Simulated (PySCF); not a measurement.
**Which functional comes closest?**

Molecule: `c1c(C)cccn1`, C6H7N.

Cartesian coordinates in Å; atom numbers follow the order of the lines, from 1:
```xyz
14

C    -2.0475    0.1548    0.0777
C    -0.5597   -0.0197    0.0216
C     0.3249    1.0308    0.2803
C     1.6969    0.8004    0.2412
C     2.1450   -0.4849   -0.0596
N     1.3220   -1.4979   -0.3153
C     0.0152   -1.2632   -0.2750
H    -2.5600   -0.5476   -0.5955
H    -2.3444    1.1761   -0.2013
H    -2.4285   -0.0310    1.0958
H    -0.0624    2.0279    0.5094
H     2.4099    1.6041    0.4374
H     3.2186   -0.7028   -0.0987
H    -0.6384   -2.1169   -0.4967
```

Geometry PBE0-D3(BJ)/def2-SVP throughout; GIAO in PySCF, gas phase, one conformer, non-relativistic; equivalent atoms averaged; basis pcSseg-1.

Reference values (estimated from measurements, as parent shift plus tabulated substituent increments; solution, not stated per compound (mostly CDCl3 or CCl4); Pretsch, Buehlmann, Badertscher, Structure Determination of Organic Compounds, 4th ed. (2009)): δ(C7) = 151.1 ppm, δ(C2) = 132.6 ppm, δ(C3) = 135.9 ppm, δ(C4) = 122.8 ppm, δ(C5) = 147.5 ppm, δ(H14) = 8.44 ppm, δ(H11) = 7.46 ppm, δ(H12) = 7.18 ppm. Computed shifts are taken against TMS, calculated as an isolated molecule at each level.

How do the functionals LDA, BP86, OPBE, KT2, B97-D, B3LYP, PBE0, mPW1PW91, LC-wPBE perform against the reference? Times are CPU seconds on shared hosts with different chips, so compare them loosely.

Answers


```tsv
functional	kind	C7	C2	C3	C4	C5	H14	H11	H12	mean abs. error C	mean abs. error H	core-s
LDA	LDA	159.9	141.5	143.2	131.4	156.1	8.68	7.42	7.12	8.4	0.11	15
BP86	GGA	153.7	135.8	137.7	125.8	150.2	8.56	7.32	6.99	2.7	0.15	16
OPBE	GGA	147.6	129.0	132.3	120.6	144.3	8.63	7.41	7.09	3.2	0.11	17
KT2	GGA	144.8	127.6	129.3	118.1	141.4	8.33	7.18	6.80	5.7	0.26	16
B97-D	GGA	149.4	131.7	133.7	121.8	146.1	8.46	7.24	6.90	1.4	0.17	16
B3LYP	global hybrid	156.8	138.6	141.3	128.4	153.4	8.53	7.36	7.01	5.7	0.12	11
PBE0	global hybrid	156.4	137.2	141.1	127.9	153.0	8.64	7.49	7.15	5.1	0.09	20
mPW1PW91	global hybrid	156.4	137.2	141.2	127.9	153.0	8.62	7.47	7.13	5.2	0.08	13
LC-wPBE	range-separated hybrid	162.0	141.5	147.8	132.9	158.7	8.71	7.67	7.31	10.6	0.20	18
```

For ¹³C the closest is B97-D (1.4 ppm) and the furthest LC-wPBE (10.6 ppm).

For ¹H the closest is mPW1PW91 (0.08 ppm, with PBE0 practically level) and the furthest KT2 (0.26 ppm). One molecule is a small sample, and vibrational and solvent effects are absent from the calculation.

Hardware for the timed runs behind this: one thread of Arm Neoverse V1 (where recorded). Some machines were shared with other jobs.
